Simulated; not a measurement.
Reactions of `OC=[C](Cl)[GaH2]`.

Program: an electronic-structure code. Geometries: PBE0-D4/def2-TZVP. ΔE: electronic, gas phase. CBS: MP2 limit from def2 TZ/QZ plus the TZ coupled-cluster correction, frozen cores. This one scheme is used for every species, atoms too. For atomizations the MP2-based limit and the directly extrapolated one differ by several kJ/mol either way, and by 10 to 25 for some Ge, Se and Sn compounds, so smaller differences from it don't rank the levels. Double bonds are as drawn, so ΔE can hold a change between cis and trans. Open shells (•) are unrestricted, without spin–orbit coupling. Spin–orbit coupling would lower the free atoms: a little for C, Cl, O; clearly for Ga. Elements past krypton have def2 core potentials. For Ga, Ge, Te outer-core shells are correlated without core-valence functions, so the limit isn't a true one: a few kJ/mol of doubt a bond, and 10 to 20 or more in all where bonds break to atoms. Scalar relativity is left out up to krypton. One conformer a species, not always the lowest. Close contacts that the SMILES don't draw, and that count in the energies: Ga···O 2.36 Å in `O/C=[C](/Cl)[GaH2]`; Ga···O 2.28 Å in `O[SiH](F)[O][GaH2]`.

**Question.** Order these by ΔE at CCSD(T)/CBS, lowest first. (An estimate is asked.)
A. `O/C=[C](/Cl)[GaH2]` + HCl → `OC=C(Cl)Cl` + `[GaH3]`
B. `O/C=[C](/Cl)[GaH2]` + ethanol → `CC[O][GaH2]` + `O/C=C\Cl`
C. `O/C=[C](/Cl)[GaH2]` + H₂S → `[SH][GaH2]` + `O/C=C\Cl`
D. `O/C=[C](/Cl)[GaH2]` + NH₃ → `N/C(Cl)=C\O` + `[GaH3]`
E. `O/C=[C](/Cl)[GaH2]` + `[GeH3][TeH]` → `[GaH2][Te][GeH3]` + `O/C=C\Cl`
F. `O/C=[C](/Cl)[GaH2]` + H₂ → `[GaH3]` + `O/C=C\Cl`
G. `O/C=[C](/Cl)[GaH2]` → 2 C• + Cl• + Ga• + 4 H• + O•
H. `O/C=[C](/Cl)[GaH2]` + `O[SiH](O)F` → `O[SiH](F)[O][GaH2]` + `O/C=C\Cl`

**Answer.** E (-1.46 eV), C (-1.19 eV), H (-1.06 eV), B (-0.77 eV), F (-0.25 eV), D (+0.52 eV), A (+0.77 eV), G (+31.73 eV).

Largest T1 diagnostic: 0.014, for `CC[O][GaH2]`.

Wall-clock times of runs on species here (2 to 11 atoms): PBE0-D4/def2-TZVP relaxation (16 runs), 0.15 to 88 s each; PBE0-D4/def2-TZVP vibrational analysis (16 runs), 0.15 s to 4.2 min each. They ran on 2 to 4 threads of various AMD EPYC, Arm Neoverse and Intel Xeon processors (where recorded). Some hosts were shared, and the program was a development build.
